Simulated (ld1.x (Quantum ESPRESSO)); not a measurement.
Pseudopotential generation for Bk: TM, PBEsol, scalar-relativistic.

ld1.x (Quantum ESPRESSO) 7.5 input, shortened:

```
&input
   title='Bk', zed=97., rel=1, dft='PBESOL', iswitch=3,
   config='[Rn] 5f9 6d0 7s1.5 7p0'
 /
 &inputp
   pseudotype=2, tm=.true., lloc=0,
   nlcc=.false.
 /
4
7P  2  1   0.00   0.00  3.35  3.35  0.0
6D  3  2   0.00   0.00  4.20  4.20  0.0
5F  4  3   9.00   0.00  1.00  1.00  0.0
7S  1  0   1.50   0.00  2.55  2.55  0.0
 &test
   configts(1)='5f9 6d0 7s1.5 7p0'
 /
```

All-electron outer shells of the reference configuration (PBEsol, scalar-relativistic, ld1.x):

```tsv
shell	level (eV)	outermost node (bohr)	outermost maximum (bohr)
6s	-57.68	0.70	1.21
6p	-26.93	0.80	1.47
5f	-6.73	0.39	0.89
7s	-6.53	1.59	3.24
6d	-3.61	0.96	2.34
7p	-2.86	2.06	4.65
```

Problem. Does the generator finish with these settings?

Solution. Yes, a potential is produced and its reference levels are reproduced.

Problem. Estimate the cutoffs (Ry, on a coarse ladder) from which the occupation-weighted sum of valence levels, in a spherical-Bessel basis at the reference potential, stays within 10 and 1 mRy of its value at 400 Ry.

Solution. 200 Ry and 230 Ry.

Problem. Does the potential have ghost states?

Solution. No extra level below or beside the all-electron valence levels (p, d, f, s tested). The logarithmic derivative shows an extra or strongly shifted pseudo pole above the reference energy (s near 1.17 Ry).

Problem. Which valence shell sets the plane-wave cutoff?

Solution. 5f: its level needs 200 Ry to come within 1 mRy, against 21 Ry for 7s.

Problem. Tests: 5f9 6d0 7s2 7p0; 5f9 6d0 7s1 7p0; 5f9 6d0 7s0 7p0; 5f9 6d0 7s1 7p1; 5f8 6d1 7s1 7p0; 5f9 6d0 7s0 7p1; 5f7 6d0 7s0 7p0. Which has the largest error in its energy relative to the reference configuration, and how large is it?

Solution. 5f7 6d0 7s0 7p0, with -4614 meV (all-electron minus pseudo) on +80.30 eV.

Cost: the calculation behind this took 7.4 s (wall time) on one thread (processor not recorded).
